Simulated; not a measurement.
Task: The table gives one normalised radial function P(r) = r R(r) (large component) of Ra2+ in [Xe] 4f14 5d10 6s1 6p6 7s1 (r in bohr). Calculated with a radial shooting solver on a logarithmic mesh with Libxc functionals: Dirac Kohn-Sham, PBE, spin-unpolarised, spherical densities, point nucleus.

r,P
0.002757,0.0005
0.003796,0.0010
0.005186,0.0021
0.007085,0.0045
0.009757,0.0097
0.01333,0.0202
0.01836,0.0420
0.02508,0.0822
0.03454,0.1537
0.04718,0.2577
0.06446,0.3762
0.08876,0.4411
0.1213,0.3308
0.167,-0.0345
0.2281,-0.4820
0.3142,-0.6127
0.4292,-0.1359
0.5864,0.6636
0.8075,1.1567
1.103,1.0054
1.519,0.5272
2.076,0.1720
2.858,0.0298
3.905,0.0025
5.335,0.0001
7.346,0.0000
10.04,0.0000

Which n and l does it have? It may be an empty orbital.

Result: n = 5, l = 2: the number of nodes gives n - l - 1 = 2, the rise at small r points to l (for j = l - 1/2 the large component starts as r^gamma with gamma = sqrt(l^2 - (Z/c)^2) = 1.89 and the r^(l+1) term takes over further out; the orbital of l - 1 with the same j starts with the same power, but with a larger coefficient, and does not steepen), and the extent must fit the shell. The curve is that of 5d3/2; the two j differ most near the nucleus, where j = l - 1/2 has the larger amplitude, and in heavy atoms j = l - 1/2 is also the more compact. 5d3/2: eigenvalue -90.474 eV, 2 radial nodes at r = 0.163, 0.454 bohr, <r> = 0.975 bohr, 90 % of the charge inside 1.43 bohr.

Cost: the run behind this took 0.27 s of wall time on one thread (processor not recorded).
